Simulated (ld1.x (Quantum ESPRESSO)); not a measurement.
**u(r) = r·R(r): atom against pseudo-atom (Cf)**

Columns: radius, all-electron u(r) and pseudo u(r) of the 7s shell (level -4.20 eV) of californium in the configuration [Xe] 4f14 5d10 5f10 6s2 6p6 6d0 7s1.75 7p0.25; revPBE, scalar-relativistic, PAW scheme, ld1.x (Quantum ESPRESSO) 7.5.

| r (bohr) | all-electron | pseudo |
| --- | --- | --- |
| 0.190 | -0.0921 | -0.2343 |
| 0.380 | 0.1000 | -0.4215 |
| 0.570 | 0.1152 | -0.5278 |
| 0.760 | -0.1062 | -0.5408 |
| 0.950 | -0.2443 | -0.4706 |
| 1.140 | -0.2453 | -0.3430 |
| 1.330 | -0.1565 | -0.1888 |
| 1.520 | -0.0285 | -0.0338 |
| 1.710 | 0.1056 | 0.1069 |
| 1.900 | 0.2280 | 0.2286 |
| 2.090 | 0.3309 | 0.3309 |
| 2.280 | 0.4127 | 0.4127 |
| 2.470 | 0.4744 | 0.4744 |
| 2.660 | 0.5182 | 0.5182 |
| 2.850 | 0.5470 | 0.5470 |
| 3.040 | 0.5634 | 0.5634 |
| 3.230 | 0.5697 | 0.5697 |
| 3.420 | 0.5679 | 0.5679 |
| 3.610 | 0.5596 | 0.5596 |
| 3.800 | 0.5462 | 0.5462 |
| 3.990 | 0.5286 | 0.5286 |
| 4.180 | 0.5080 | 0.5080 |
| 4.370 | 0.4850 | 0.4850 |
| 4.560 | 0.4605 | 0.4605 |
| 4.750 | 0.4351 | 0.4351 |
| 4.940 | 0.4093 | 0.4093 |

How many radial nodes do the two functions have?

The all-electron 7s function has n − l − 1 = 6 (the table is too coarse to show those close to the nucleus); the pseudo-wave has 1, since 1 lower shell of the same l stays in the valence.

At about which radius was the pseudo-wave matched?

2.10 bohr, where the columns begin to agree (steps of 0.19 bohr).

Is the pseudo-wave norm-conserving?

No, it belongs to a PAW set: the norm inside the radius is not constrained, and the difference is carried by the augmentation charge.

Time and hardware: the run behind this took 3.3 s of wall time on one thread (processor not recorded).
